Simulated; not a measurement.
Single points on TiCpF3 (C₅H₅F₃Ti).

```yaml
crystal:
  periodic: [false, false, false]
  atoms:
    - {symbol: Ti, position_ang: [-0.019338, 0.006638, -1.291006]}
    - {symbol: C, position_ang: [-1.194233, -0.092293, 0.771445]}
    - {symbol: C, position_ang: [-0.446594, 1.115397, 0.774199]}
    - {symbol: C, position_ang: [0.930444, 0.778355, 0.750662]}
    - {symbol: C, position_ang: [1.035739, -0.640662, 0.745948]}
    - {symbol: C, position_ang: [-0.275285, -1.177246, 0.762472]}
    - {symbol: H, position_ang: [-2.281746, -0.174193, 0.734119]}
    - {symbol: H, position_ang: [-0.860682, 2.122631, 0.722408]}
    - {symbol: H, position_ang: [1.763916, 1.479570, 0.688565]}
    - {symbol: H, position_ang: [1.963407, -1.209825, 0.674358]}
    - {symbol: H, position_ang: [-0.537628, -2.233820, 0.701144]}
    - {symbol: F, position_ang: [1.577878, -0.008318, -2.021931]}
    - {symbol: F, position_ang: [-0.811804, 1.402670, -2.004709]}
    - {symbol: F, position_ang: [-0.844082, -1.368913, -2.007675]}
basis:
  gaussian: {orbitals: def2-SVP, initial_orbitals: start.molden}
hamiltonian: {xc: pbe, dispersion: d4}
scf: {omitted_lower_state_checks: [starts]}
output: {orbitals: {seedname: orbitals}}
```

The file start.molden holds the orbitals of an earlier run on this structure, at another level or in another basis.

```sh
$ dft run in.yaml --threads 4 --pin off --events-out ev --progress --plain --max-ram 4787MiB
```

Shortened log:

```
Functional definition: PBE
1904 factors; their error is unknown
mean field evaluation 1: about -36505.0181 eV, gradient 1.7e1 eV
mean field evaluation 2: about -36505.7620 eV, gradient 9.1e-1 eV
mean field evaluation 4: about -36505.6628 eV, gradient 3.6e-1 eV
mean field evaluation 8: about -36505.6630 eV, gradient 1.3e-5 eV
mean field -36505.66302536 eV, -1341.5583717547 hartree, gradient 1.3e-5 eV, S^2 0.000000; 0 other end points of the search recorded, 0 dependent functions left out
reference -36505.66311897 eV, -1341.5583751950 hartree; 42, 42 occupied and 126, 126 virtual orbitals, 1904 factors
Total energy: -36506.04010374 eV, -1341.5722291297 hartree
Checks for a lower state left out: starts
```

It took 3.3 s on 4 threads of Arm Neoverse V2 on a shared host.

The first input with `gaussian: {orbitals: def2-TZVP, initial_orbitals: start.molden}`, `hamiltonian: {xc: {name: wB97M-V}}` (abridged; 29 s):

```
Functional definition: wB97M-V
mean field -36538.71231136 eV, -1342.7729106136 hartree, gradient 2.7e-5 eV, S^2 0.000000
Total energy: -36538.71238147 eV, -1342.7729131901 hartree
Checks for a lower state left out: starts
```

First input, but with `hamiltonian: {xc: pbe0, dispersion: d4}` (abridged; 4.3 s):

```
Functional definition: PBE0
mean field -36506.07242925 eV, -1341.5734170703 hartree, gradient 1.4e-5 eV, S^2 0.000000
Total energy: -36506.39224483 eV, -1341.5851700760 hartree
Checks for a lower state left out: starts
```

First input, but with `gaussian: {orbitals: def2-TZVP, initial_orbitals: start.molden}`, `hamiltonian: {xc: pbe}`, `correlation: {method: rpa}` and without the key `output` (abridged; 21 s):

```
Functional definition: PBE
mean field -36524.45217289 eV, -1342.2488601909 hartree, gradient 9.7e-7 eV, S^2 0.000000
13 core orbitals not correlated: weight in the atoms' cores, before any rotation towards them, 1.000 or more for the frozen orbitals, at most 0.000 for the correlated occupied ones
Total energy: -36522.91057275 eV, -1342.1922074306 hartree
Checks for a lower state left out: starts
```

The first input with `gaussian: {orbitals: def2-TZVP, initial_orbitals: start.molden}`, `hamiltonian: {xc: lda}` (abridged; 3.6 s):

```
Functional definition: SPW92
mean field -36389.90582321 eV, -1337.3043730388 hartree, gradient 1.1e-5 eV, S^2 0.000000
Total energy: -36389.90587718 eV, -1337.3043750223 hartree
Checks for a lower state left out: starts
```

The first input with `correlation: {method: ccsd_t}` and without the key `hamiltonian` (abridged; 2.3 min):

```
Functional definition: HF
mean field -36426.97385287 eV, -1338.6665980033 hartree, gradient 3.2e-6 eV, S^2 0.000000
13 core orbitals not correlated: weight in the atoms' cores, before any rotation towards them, 1.000 or more for the frozen orbitals, at most 0.000 for the correlated occupied ones
second order -42.39401169 eV of doubles, -0.00000000 eV of singles
cycle   1  -40.91619342 eV  change     1.5e0 eV  update   2.6e-1
cycle   2  -42.31210782 eV  change    -1.4e0 eV  update   1.8e-1
cycle   3  -42.71691348 eV  change   -4.0e-1 eV  update   4.8e-2
cycle   4  -42.76012794 eV  change   -4.3e-2 eV  update   1.7e-2
cycle   5  -42.73737013 eV  change    2.3e-2 eV  update   4.9e-3
cycle   6  -42.73354523 eV  change    3.8e-3 eV  update   3.3e-3
cycle   7  -42.73488631 eV  change   -1.3e-3 eV  update   9.0e-4
cycle   8  -42.73470357 eV  change    1.8e-4 eV  update   5.3e-4
cycle   9  -42.73454387 eV  change    1.6e-4 eV  update   1.4e-4
cycle  10  -42.73475950 eV  change   -2.2e-4 eV  update   6.1e-5
cycle  11  -42.73469139 eV  change    6.8e-5 eV  update   2.3e-5
cycle  12  -42.73465647 eV  change    3.5e-5 eV  update   1.1e-5
perturbative correction -1.84779062 eV, -0.0679050528 hartree
Total energy: -36471.55629997 eV, -1340.3049727150 hartree
Checks for a lower state left out: starts
```

The first input with `gaussian: {orbitals: def2-TZVP, initial_orbitals: start.molden}` (abridged; 6.5 s):

```
Functional definition: PBE
mean field -36524.45226213 eV, -1342.2488634704 hartree, gradient 1.2e-5 eV, S^2 0.000000
Total energy: -36524.82930548 eV, -1342.2627195580 hartree
Checks for a lower state left out: starts
```

Geometry: r2SCAN-D4/def2-SVP.

Correlated methods freeze 13 core orbitals; core or outer-core shells of Ti are correlated, in sets that lack core-valence functions.
